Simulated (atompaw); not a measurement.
Logarithmic derivatives: tungsten (W), PAW (atompaw)

```json
{"Element": "W (Z = 74)", "Generator": "atompaw 4.2.0.5", "Type": "PAW", "Functional": "PBE", "Relativity": "scalar-relativistic", "Frozen core": "[Kr] 4d10 4f14", "Valence charge": "14", "Reference configuration": "5s2 5p6 5d4 6s2 6p0", "Partial waves": "5s (bound); 6s (bound); 5p (bound); 6p (bound, empty); 5d (bound); 5d channel at 2.1 Ry", "Local potential": "troulliermartins scheme with l = 3 at 0 Ry, radius 1.85 bohr", "Core correction": "smooth core density matched at 1.65 bohr", "Augmentation charge": "gaussian compensation charge, radius 1.72 bohr; PAW radius 2.05 bohr; waves and projectors: bloechl"}
```

The phase is arctan(r·u′/u) with u = r·R(r), unwrapped; energies in Ry, scanned from -8 to 5 Ry. A pole is an energy at which the radial function vanishes at the test radius. The pseudo phase is shifted by a multiple of π to meet the all-electron one at the reference energy, and phase errors are pseudo minus all-electron; the curves can meet again beyond the range given. Levels narrower than the energy grid can be missing from the lists of poles.

| channel | radius (bohr) | reference energy (Ry) | poles, all-electron | poles, pseudo | unbroken range about the reference energy with phases within 0.05 rad | phase error 1 Ry above the reference energy (rad) |
| --- | --- | --- | --- | --- | --- | --- |
| s | 2.05 | -0.42 | -5.59 | -5.60, -1.69 | -1.4 to 0.4 | +0.066 |
| p | 2.05 | -0.10 | -2.62 | -2.62, 3.60 | below 1.5 | -0.007 |
| d | 2.05 | -0.33 | 1.46 | 1.46 | the whole range | -0.000 |

Note: ghost state, extra bound levels that the all-electron valence spectrum of the same l lacks: s at -23.7 eV. A true bound ghost makes a file unfit for plane-wave use.

Phases in the s channel:

```json
{"E (Ry)": "-8.00", "all-electron": "1.348", "pseudo": "4.480"}
{"E (Ry)": "-7.52", "all-electron": "1.328", "pseudo": "4.458"}
{"E (Ry)": "-7.04", "all-electron": "1.294", "pseudo": "4.422"}
{"E (Ry)": "-6.56", "all-electron": "1.212", "pseudo": "4.335"}
{"E (Ry)": "-6.08", "all-electron": "0.501", "pseudo": "3.582"}
{"E (Ry)": "-5.60", "all-electron": "-1.565", "pseudo": "1.573"}
{"E (Ry)": "-5.12", "all-electron": "-1.695", "pseudo": "1.437"}
{"E (Ry)": "-4.64", "all-electron": "-1.743", "pseudo": "1.385"}
{"E (Ry)": "-4.16", "all-electron": "-1.775", "pseudo": "1.350"}
{"E (Ry)": "-3.68", "all-electron": "-1.803", "pseudo": "1.318"}
{"E (Ry)": "-3.20", "all-electron": "-1.831", "pseudo": "1.284"}
{"E (Ry)": "-2.72", "all-electron": "-1.862", "pseudo": "1.243"}
{"E (Ry)": "-2.24", "all-electron": "-1.899", "pseudo": "1.180"}
{"E (Ry)": "-1.76", "all-electron": "-1.945", "pseudo": "-0.143"}
{"E (Ry)": "-1.28", "all-electron": "-2.008", "pseudo": "-1.977"}
{"E (Ry)": "-0.80", "all-electron": "-2.098", "pseudo": "-2.093"}
{"E (Ry)": "-0.32", "all-electron": "-2.238", "pseudo": "-2.237"}
{"E (Ry)": "0.16", "all-electron": "-2.474", "pseudo": "-2.457"}
{"E (Ry)": "0.64", "all-electron": "-2.887", "pseudo": "-2.810"}
{"E (Ry)": "1.12", "all-electron": "-3.457", "pseudo": "-3.296"}
{"E (Ry)": "1.60", "all-electron": "-3.922", "pseudo": "-3.748"}
{"E (Ry)": "2.08", "all-electron": "-4.195", "pseudo": "-4.050"}
{"E (Ry)": "2.56", "all-electron": "-4.353", "pseudo": "-4.235"}
{"E (Ry)": "3.04", "all-electron": "-4.453", "pseudo": "-4.353"}
{"E (Ry)": "3.52", "all-electron": "-4.521", "pseudo": "-4.434"}
{"E (Ry)": "4.00", "all-electron": "-4.570", "pseudo": "-4.492"}
{"E (Ry)": "4.48", "all-electron": "-4.608", "pseudo": "-4.536"}
{"E (Ry)": "4.96", "all-electron": "-4.639", "pseudo": "-4.570"}
```

Time and hardware: the atompaw run behind this took 14 s of wall time on one thread (processor not recorded).
